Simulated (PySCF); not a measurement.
**A survey of 29Si NMR shifts**

Computed data (PySCF 2.14.0 with density-fitted response routines): shieldings: GIAO PBE0/pcSseg-1, coordinates at the GFN2-xTB level. Isolated molecule, relativity neglected, equivalent nuclei averaged, one conformer.

Shieldings were converted by a linear fit to measured shifts: 29Si: δ = 279.94 − 0.822σ (rms 8.9 ppm, 72 shifts, 25.8 ppm with the 6 outliers that the fit left out vs TMS, solution or neat liquid). A few per cent of atoms miss by over 2 rms, more outside the fitted compound classes.

Give the 29Si shifts of `CO[SiH2]OC[SiH2]S`, `C=C[SiH2][Si@@H](P)C#CC(C)=O`, `[SiH3]O[SiH2]OCCS`, `C[Si@@H]1C[Si@@H](CC[SiH3])[C@H]1F`, `Cc1coc([SiH2]P)c1`, `OCC[Si@@H](O)[SiH2]S`, `C=CS[SiH2]SCC`, `C#CC1=CS[C@@H](F)[SiH2]C1`, `N[Si@@H]1C[C@H](F)[SiH2]N1`.

## Answers


```
                                                                compound                                             environment  δ (ppm)
                          [CH3:1][O:2][SiH2:3][O:4][CH2:5][SiH2:6][SH:7]                         Si3: silicon bonded to 2 O, 2 H    -31.0
                          [CH3:1][O:2][SiH2:3][O:4][CH2:5][SiH2:6][SH:7]                        Si6: silicon bonded to C, S, 2 H    -40.1
[CH2:1]=[CH:2][SiH2:3][Si@@H:4]([PH2:5])[C:6]#[C:7][C:8]([CH3:9])=[O:10]                       Si3: silicon bonded to C, Si, 2 H    -62.8
[CH2:1]=[CH:2][SiH2:3][Si@@H:4]([PH2:5])[C:6]#[C:7][C:8]([CH3:9])=[O:10]                      Si4: silicon bonded to C, P, Si, H    -70.2
                          [SiH3:1][O:2][SiH2:3][O:4][CH2:5][CH2:6][SH:7]                         Si3: silicon bonded to 2 O, 2 H    -41.4
                          [SiH3:1][O:2][SiH2:3][O:4][CH2:5][CH2:6][SH:7]                           Si1: silicon bonded to O, 3 H    -43.2
  [CH3:1][Si@@H:2]1[CH2:3][Si@@H:4]([CH2:5][CH2:6][SiH3:7])[C@H:8]1[F:9]     Si2: silicon bonded to 3 C, H, in a 4-membered ring     -9.9
  [CH3:1][Si@@H:2]1[CH2:3][Si@@H:4]([CH2:5][CH2:6][SiH3:7])[C@H:8]1[F:9]     Si4: silicon bonded to 3 C, H, in a 4-membered ring    -16.0
  [CH3:1][Si@@H:2]1[CH2:3][Si@@H:4]([CH2:5][CH2:6][SiH3:7])[C@H:8]1[F:9]                           Si7: silicon bonded to C, 3 H    -61.6
                                                       Cc1coc([SiH2]P)c1                             silicon bonded to C, P, 2 H    -61.1
                     [OH:1][CH2:2][CH2:3][Si@@H:4]([OH:5])[SiH2:6][SH:7]                      Si4: silicon bonded to C, O, Si, H    -12.5
                     [OH:1][CH2:2][CH2:3][Si@@H:4]([OH:5])[SiH2:6][SH:7]                       Si6: silicon bonded to S, Si, 2 H    -61.9
                                                           C=CS[SiH2]SCC                              silicon bonded to 2 S, 2 H    -26.4
                                               C#CC1=CS[C@@H](F)[SiH2]C1        silicon bonded to 2 C, 2 H, in a 6-membered ring    -54.1
                   [NH2:1][Si@@H:2]1[CH2:3][C@H:4]([F:5])[SiH2:6][NH:7]1  Si2: silicon bonded to C, 2 N, H, in a 5-membered ring    -19.7
                   [NH2:1][Si@@H:2]1[CH2:3][C@H:4]([F:5])[SiH2:6][NH:7]1  Si6: silicon bonded to C, N, 2 H, in a 5-membered ring    -27.4
```

Timing: 9 timed runs behind this (PBE0/pcSseg-1 NMR shielding; inputs of 16 to 24 atoms) took 36 s to 1.9 min of wall time each (median 66 s), on one thread of Arm Neoverse N1 or Arm Neoverse V1. The hosts were shared, so the times are rough.
